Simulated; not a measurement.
Values are calculated unless marked as measured or tabulated.
Tc2+, configuration [Kr] 4d5 (the NIST ground configuration).

Level of theory: scalar-relativistic Kohn-Sham, r2SCAN, spin-unpolarised, spherical densities, finite nucleus; meta-GGA in the generalised Kohn-Sham scheme; Fermi nuclear charge, rms radius 4.4112 fm (a radial shooting solver on a logarithmic mesh with Libxc functionals).

Energy parts (hartree):
total: -4285.28631
kinetic: 4424.97962
electron-nucleus: -10302.88487
Hartree: 1720.90879
exchange-correlation: -128.28985

Orbitals (lengths in bohr, moments of r in powers of bohr; r(90%) holds 90 % of the orbital's charge):
orbital  occ.  eigenvalue (hartree)   <1/r>      <r>  r(90%)
1s          2             -769.1478   44.70  0.03429  0.0614
2s          2             -110.7069   10.10   0.1495   0.231
2p          6             -99.04815   9.793   0.1304   0.212
3s          2             -19.97804   3.491   0.4144   0.611
3p          6             -16.11427   3.316   0.4157   0.627
3d         10              -9.87976   3.080   0.3990   0.636
4s          2              -3.36613   1.282    1.062    1.54
4p          6              -2.30883   1.144    1.174    1.74
4d          5              -0.82302  0.8257    1.609    2.53
5s          0              -0.65097  0.4522    2.849    4.12
5p          0              -0.45349  0.3676    3.456    5.02

The highest occupied level is 4d at -22.396 eV. The density falls to 0.001 e/bohr^3 at r = 3.53 bohr. Summed over all electrons, <r^2> = 31.14 bohr^2, which gives a Langevin (diamagnetic) susceptibility term of -24.7 x 10^-6 cm^3/mol.

Timing: the calculation behind this needed 0.09 s of wall time on one thread (processor not recorded).
